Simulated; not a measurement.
Reactions of `[BH2][GeH2][CH2][SiH3]`.

Isolated molecules relaxed with PBE0-D4/def2-TZVP; ΔE leaves out vibrations. CCSD(T)/CBS is the MP2 limit (def2-TZVPP, def2-QZVPP) plus CCSD(T) − MP2 in def2-TZVPP, frozen cores. Functionals use def2-TZVPP. def2 core potentials past Kr. For Ge, I outer-core shells are correlated without core-valence functions, which leaves a few kJ/mol of doubt a bond. Scalar relativity is left out up to krypton. One conformer a species, not always the lowest.

```tsv
reaction	MP2/CBS(def2) (kJ/mol)	r2SCAN-D4 (kJ/mol)	HF/CBS(def2) (kJ/mol)	PBE-D4 (kJ/mol)
`[BH2][GeH2][CH2][SiH3]` + `C#CO[SiH3]` → `[BH2][GeH2][SiH3]` + `C#COC[SiH3]`	173	145	172	127
`[BH2][GeH2][CH2][SiH3]` + `[CH3][AlH][AlH][F]` → `[F][GeH2][CH2][SiH3]` + `[BH2][AlH][AlH][CH3]`	153	131	130	127
`[BH2][GeH2][CH2][SiH3]` + `CC(=N)O` → `C/C(O)=N\[SiH3]` + `[BH2][GeH2][CH3]`	-42	-44	-53	-40
`[BH2][GeH2][CH2][SiH3]` + `[SH][GeH2][Cl]` → `[BH2][GeH2][Cl]` + `[SiH3][CH2][GeH2][SH]`	-5	-3	-7	-3
`[BH2][GeH2][CH2][SiH3]` + `CC(=N)S` → `[BH2][GeH2][C](C)=N` + `[SiH3]CS`	51	51	44	45
`[BH2][GeH2][CH2][SiH3]` + `P[SiH]1CC1` → `[BH2][GeH2][PH2]` + `[SiH3]C[SiH]1CC1`	-13	-17	-21	-16
`[BH2][GeH2][CH2][SiH3]` + `ClCCI` → `[SiH3][CH2][GeH2][Cl]` + `BCCI`	-156	-156	-169	-146
`[BH2][GeH2][CH2][SiH3]` + `C[SiH](C)OP` → `[SiH3][CH2][GeH2][PH2]` + `BO[SiH](C)C`	-197	-198	-183	-198
`[BH2][GeH2][CH2][SiH3]` + `Cl[CH2][GeH3]` → `B[CH2][GeH3]` + `[SiH3][CH2][GeH2][Cl]`	-199	-197	-201	-187
`[BH2][GeH2][CH2][SiH3]` + `CB(C)BN` → `[BH2][GeH2][BH]N` + `CB(C)C[SiH3]`	-63	-67	-50	-66
```

(1) Give the CCSD(T)/CBS values in the same order. (Estimate.)

Largest T1 diagnostic: 0.014, for `[BH2][GeH2][C](C)=N`.

## Answers

(1) The program gave: 159, 144, -39, -5, 46, -13, -149, -191, -189, -61 kJ/mol.

Wall times of runs on species here (6 to 16 atoms): PBE-D4/def2-TZVPP single point (30 runs), 1.2 to 9.5 s each on 2 to 4 threads, plus one NVIDIA H100 GPU for one of the runs; PBE0-D4/def2-TZVP vibrational analysis (18 runs), 47 s to 4.9 min each on 2 to 4 threads. They ran on various AMD EPYC, Arm Neoverse and Intel Xeon processors (where recorded). Some hosts and some GPUs were shared with other jobs. The program was a development build.
